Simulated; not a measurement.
A set of 12 reactions (ligand exchange), with CCSD(T)/CBS values in kJ/mol:

```
                                                                        reaction      ΔE
                `O[SiH2][SiH2][SiH2]F` + H₂Se → `O[SiH2][SiH2][SeH]` + `F[SiH3]`   -67.2
                                  `CO[SiH](N)Cl` + CH₃SH → `CO[SiH](Cl)SC` + NH₃     2.5
                  `BC(C)(F)[SiH3]` + `CC(O)[SeH]` → `B[Se]C(C)O` + `CC(F)[SiH3]`  -105.1
          `[NH2][Ta]([NH2])([OH])=[S]` + HCl → `[NH2][Ta]([OH])(=[S])[Cl]` + NH₃   -81.5
               `[OH][W](=[S])(=[S])[Cl]` + HCl → `[S]=[W](=[S])([Cl])[Cl]` + H₂O   -28.9
                   `C[CH2][In]([NH2])[Cl]` + NH₃ → `[NH2][In]([NH2])[Cl]` + `CC`   -21.5
    `[NH2][Al]([SiH3])[CH2][SiH3]` + CH₃OH → `C[O][Al]([NH2])[SiH3]` + `C[SiH3]`  -119.5
`[AlH2][S][AlH2]` + `O[SiH](O)[SiH3]` → `O[SiH]([SiH3])[O][AlH2]` + `[AlH2][SH]`   -38.2
                  `C[N](C)[Ga]([NH2])[OH]` + H₂S → `C[N](C)[Ga]([OH])[SH]` + NH₃   -58.5
                            `[OH][SbH][SiH3]` + `CCO` → `CC[O][SbH][SiH3]` + H₂O    -8.5
                                         `N[SiH2]CCl` + H₂S → `S[SiH2]CCl` + NH₃   -10.3
          `N=CC[SiH2][SiH3]` + `[NH2][AlH2]` → `[AlH2][NH][SiH2][SiH3]` + `CC=N`   -52.2
```

Program: an electronic-structure code. Geometries: PBE0-D4/def2-TZVP. ΔE: electronic, gas phase. CCSD(T)/CBS adds triple-zeta CCSD(T) − MP2 to the extrapolated MP2 energy (def2 sets, frozen cores). This one scheme is used for every species. DFT in def2-TZVPP. B3LYP here is the variant with VWN-RPA as its local correlation; programs differ in this. def2 core potentials past Kr. For Ga, In, Sb, Se, Ta, W outer-core shells are correlated without core-valence functions, which leaves a few kJ/mol of doubt a bond. Scalar relativity is left out up to krypton. One conformer a species, not always the lowest.

Task: Give the mean, mean absolute and largest difference (level minus CCSD(T)/CBS, kJ/mol) for: PBE-D4, r2SCAN-D4, PBE0-D4, B3LYP-D4, ωB97X-V, B2PLYP, PBE, r2SCAN, B3LYP, SCS-MP2/def2-TZVPP, CCSD(T)/def2-TZVPP, HF/def2-QZVPP, MP2/def2-QZVPP, SCS-MP2/def2-QZVPP. (An estimate is asked.)

Result: the program gave:
```csv
level,mean,mean absolute,largest
PBE-D4,2.8,6.8,12.0
r2SCAN-D4,0.9,3.8,9.3
PBE0-D4,2.1,5.2,8.5
B3LYP-D4,0.3,3.4,-7.5
ωB97X-V,3.0,4.4,15.8
B2PLYP,-0.9,4.2,-9.6
PBE,3.2,6.1,12.5
r2SCAN,1.0,4.1,9.7
B3LYP,1.1,6.1,11.7
SCS-MP2/def2-TZVPP,-2.4,4.2,-8.2
CCSD(T)/def2-TZVPP,1.0,2.1,5.3
HF/def2-QZVPP,-1.4,11.9,20.7
MP2/def2-QZVPP,-4.1,4.5,-20.6
SCS-MP2/def2-QZVPP,-3.0,4.2,-11.4
```

The largest T1 diagnostic in the set is 0.022, for `[OH][W](=[S])(=[S])[Cl]` (customary mark 0.02).

CCSD(T)/CBS is a level of theory with its own doubt, and the functionals carry their triple-zeta basis error, so these figures describe this set and don't rank the functionals.

Wall-clock times of runs on species here (2 to 15 atoms): PBE-D4/def2-TZVPP single point (41 runs), 0.2 to 18 s each on 2 to 4 threads, plus one NVIDIA H100 GPU for 6 of the runs; r2SCAN-D4/def2-TZVPP single point (41 runs), 0.45 to 25 s each on 2 to 4 threads, plus one NVIDIA H100 GPU for 6 of the runs; MP2/def2-QZVPP single point (28 runs), 3.8 to 38 s each on 2 to 4 threads, plus one NVIDIA H100 GPU for 7 of the runs; PBE0-D4/def2-TZVP vibrational analysis (28 runs), 0.8 s to 3.4 min each on 2 to 4 threads, plus one NVIDIA H100 GPU for 2 of the runs. They ran on various AMD EPYC, Arm Neoverse and Intel Xeon processors (where recorded). Some hosts and some GPUs were shared, so the times are rough. The program was a development build.
